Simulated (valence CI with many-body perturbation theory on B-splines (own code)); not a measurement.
Hyperfine factors and g values of Ra49+

Computed by valence CI with perturbative core correlation (CI+MBPT): three valence electrons over a frozen Dirac-Fock core [Kr], radial functions for each j: 7 s, 7 p, 8 d, 6 f, 4 g, 1 h, with the one-electron correlation potential Σ1, the two-electron term Σ2, the three-electron term Σ3, Breit, model QED; selected CI, second order for the rest, scaled by the run's own slope (own B-spline code, finite nucleus).

No measured spectrum was set against this ion. As an estimate, large intervals hold to a few tenths of a per cent, small ones and those within an open d or f shell to about a per cent. The list stops below the first excitations out of the core.

A/g_I is the dipole constant over the nuclear g factor μ/I (μ in nuclear magnetons, uniformly magnetised nucleus), B/Q the quadrupole constant per barn. Both hold the static response of the core; the bare values leave it out. Large factors of s and p1/2 electrons are usually good to 5 to 10 %; those of open d and f shells near neutrality can be off by tens of per cent, and small factors of p3/2, d and f electrons come from cancelling terms and can be off by a factor of two or in sign, in half-filled shells by more. B is blank for J = 1/2, where it vanishes, and for nearly pure S terms. Energies count from the lowest level.

Levels are named by their leading jj configuration (3d3/2^4 stands for four electrons in 3d with j = 3/2), which in mixed levels can hold well under half, so a name can repeat and another be missing. Letters in brackets count levels of one name in rising energy.

```
                    Level  E (eV)      g  A/g_I (MHz)  A/g_I bare  B/Q (MHz/b)  B/Q bare
          (4d3/2^3) J=3/2    0.00  0.740        57300       55700       -39100    -38000
(4d3/2^2 4d5/2) J=5/2 [a]   42.32  1.059        31800       31700       -20900    -20300
    (4d3/2^2 4d5/2) J=3/2   45.11  1.165        25100       25500        -6110     -5900
    (4d3/2^2 4d5/2) J=9/2   47.64  1.031        36200       36000        43100     41500
    (4d3/2^2 4d5/2) J=7/2   47.67  1.036        35100       34900        16900     16200
    (4d3/2^2 4d5/2) J=1/2   47.88  1.797       -28300      -25100                       
(4d3/2^2 4d5/2) J=5/2 [b]   59.49  1.221        20900       21500        66600     64400
(4d3/2 4d5/2^2) J=7/2 [a]   89.07  1.132        24800       25000        -6740     -6600
    (4d3/2 4d5/2^2) J=9/2   91.70  1.133        26700       26900        10300      9790
(4d3/2 4d5/2^2) J=3/2 [a]   93.75  1.105        30500       30600       -37000    -35800
    (4d3/2 4d5/2^2) J=1/2   95.28  1.526       -13800      -11800                       
(4d3/2 4d5/2^2) J=5/2 [a]   95.58  1.319         6860        7900        42900     41400
   (4d3/2 4d5/2^2) J=11/2   96.47  1.084        30500       30500        78700     76200
(4d3/2 4d5/2^2) J=5/2 [b]  100.45  1.083        32800       32800       -15500    -15000
(4d3/2 4d5/2^2) J=7/2 [b]  100.57  1.082        31700       31600        15900     15500
(4d3/2 4d5/2^2) J=3/2 [b]  110.55  0.864        52200       51200        52000     50300
          (4d5/2^3) J=9/2  138.37  1.171        21200       21600         4120      4000
          (4d5/2^3) J=3/2  144.74  1.158        21800       22100         1880      1790
          (4d5/2^3) J=5/2  149.82  1.172        21200       21600         3840      3710
```

Timing: the run behind this took 41 s of wall time on one thread of Intel Xeon at 2.3 GHz. The host was shared, so the time is rough.
